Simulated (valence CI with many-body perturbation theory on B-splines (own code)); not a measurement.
Results of a calculation; reference values are marked as such.
From CI to CI+MBPT in Mc11+

Method: valence CI with perturbative core correlation (CI+MBPT): four valence electrons over a frozen Dirac-Fock core [Rn] 5f14, a basis of 9 s, 9 p, 10 d, 8 f, 5 g, 3 h, 1 i functions for each j, with the one-electron correlation potential Σ1 (screened to all orders), the two-electron term Σ2, the three-electron term Σ3, Breit, model QED; selected single and double excitations, second order for the rest, scaled by the run's own slope (own B-spline code, finite nucleus).

No measured spectrum was set against this ion. As an estimate, terms of the open shell hold to 2 to 4 % of their energy, and close levels can change places. Core correlation moves these levels by up to 16000 cm⁻¹, and in measured spectra 5 to 20 % of such shifts remained as error; rates that hang on mixing are uncertain with them. The start configuration was taken from a lighter ion of the sequence.

Each rung adds one term. CI alone is the Dirac-Coulomb CI over the frozen core; QED comes last and gives the full result, which names the levels. Energies are above (6d3/2^4) J=0 on the same rung, in cm⁻¹.

Levels are named by their leading jj configuration (3d3/2^4 stands for four electrons in 3d with j = 3/2), which in mixed levels can hold well under half, so a name can repeat and another be missing. Letters in brackets count levels of one name in rising energy.

| Level | CI alone | Σ1 | Σ2 | Σ3 | Breit | QED | Full |
| --- | --- | --- | --- | --- | --- | --- | --- |
| (6d3/2^3 6d5/2) J=1 | 40934 | +2850 | +302 | +87 | -608 | +123 | 43688 |
| (6d3/2^3 6d5/2) J=4 | 55706 | +2950 | +206 | -56 | -634 | +122 | 58295 |
| (6d3/2^3 6d5/2) J=2 | 55567 | +3169 | +210 | +8.1 | -671 | +136 | 58420 |
| (6d3/2^3 6d5/2) J=3 | 60139 | +3134 | +88 | -67 | -661 | +131 | 62764 |
| (6d3/2^2 6d5/2^2) J=0 [a] | 91742 | +5708 | +1612 | -35 | -1226 | +248 | 98048 |
| (6d3/2^2 6d5/2^2) J=2 [a] | 93197 | +5523 | +1016 | +39 | -1175 | +245 | 98845 |
| (6d3/2^2 6d5/2^2) J=4 [a] | 96031 | +5798 | +813 | +30 | -1253 | +248 | 101667 |
| (6d3/2^2 6d5/2^2) J=3 [a] | 97485 | +5751 | +616 | -51 | -1229 | +247 | 102820 |
| (6d3/2^2 6d5/2^2) J=5 | 103300 | +5798 | +503 | -85 | -1263 | +247 | 108499 |
| (6d3/2^2 6d5/2^2) J=1 | 104417 | +5863 | +1335 | -13 | -1236 | +269 | 110635 |
| (6d3/2^2 6d5/2^2) J=6 | 107500 | +5847 | +467 | -55 | -1288 | +247 | 112719 |
| (6d3/2^2 6d5/2^2) J=3 [b] | 110657 | +5746 | +765 | -135 | -1225 | +252 | 116060 |
| (6d3/2^2 6d5/2^2) J=2 [b] | 111118 | +5826 | +1021 | -88 | -1238 | +270 | 116909 |
| (6d3/2^2 6d5/2^2) J=4 [b] | 111864 | +5882 | +904 | -231 | -1266 | +252 | 117406 |
| (6d3/2^2 6d5/2^2) J=2 [c] | 123659 | +5952 | +2088 | -143 | -1241 | +271 | 130587 |
| (6d3/2^2 6d5/2^2) J=4 [c] | 130201 | +6156 | +450 | -227 | -1298 | +267 | 135548 |
| (6d3/2^2 6d5/2^2) J=2 [d] | 140974 | +6203 | +1169 | -323 | -1285 | +284 | 147022 |
| (6d3/2 6d5/2^3) J=4 [a] | 148300 | +8411 | +1937 | -115 | -1822 | +370 | 157081 |
| (6d3/2 6d5/2^3) J=3 [a] | 148168 | +8548 | +2173 | -117 | -1834 | +379 | 157317 |
| (6d3/2^2 6d5/2^2) J=0 [b] | 152067 | +6896 | +2574 | -280 | -1401 | +318 | 160174 |
| (6d3/2 6d5/2^3) J=1 [a] | 152833 | +8504 | +2616 | -190 | -1817 | +386 | 162332 |
| (6d3/2 6d5/2^3) J=5 | 155650 | +8700 | +1717 | -124 | -1891 | +384 | 164436 |
| (6d3/2 6d5/2^3) J=6 | 157604 | +8722 | +1557 | -121 | -1910 | +377 | 166228 |
| (6d3/2 6d5/2^3) J=2 [a] | 161647 | +8551 | +2447 | -166 | -1827 | +395 | 171047 |
| (6d3/2 6d5/2^3) J=3 [b] | 165105 | +8652 | +2145 | -281 | -1855 | +392 | 174158 |
| (6d3/2 6d5/2^3) J=0 | 177520 | +8184 | +1611 | -756 | -1743 | +366 | 185181 |
| (6d3/2 6d5/2^3) J=1 [b] | 178467 | +8540 | +2286 | -336 | -1805 | +410 | 187562 |
| (6d3/2 6d5/2^3) J=3 [c] | 179462 | +8753 | +2169 | -400 | -1859 | +396 | 188522 |
| (6d3/2 6d5/2^3) J=4 [b] | 181275 | +8721 | +2403 | -374 | -1858 | +397 | 190563 |
| (6d3/2 6d5/2^3) J=2 [b] | 184488 | +8621 | +2244 | -494 | -1836 | +405 | 193427 |
| (6d3/2^3 7s) J=1 | 187124 | +2309 | +5387 | +562 | +353 | +1489 | 197225 |

The middle columns are the shifts that each term adds.

Question: How does the ionisation energy move along the ladder, and which term matters most?

Answer: CI alone 179.90, + Σ1 181.97, + Σ2 183.07, + Σ3 183.05, + Breit 182.94, + QED 182.98 eV. The largest step is Σ1, 2.07 eV.

Run time: the calculation behind this took 5.6 min of wall time on one thread of Intel Xeon at 2.3 GHz. The host was shared with other jobs.
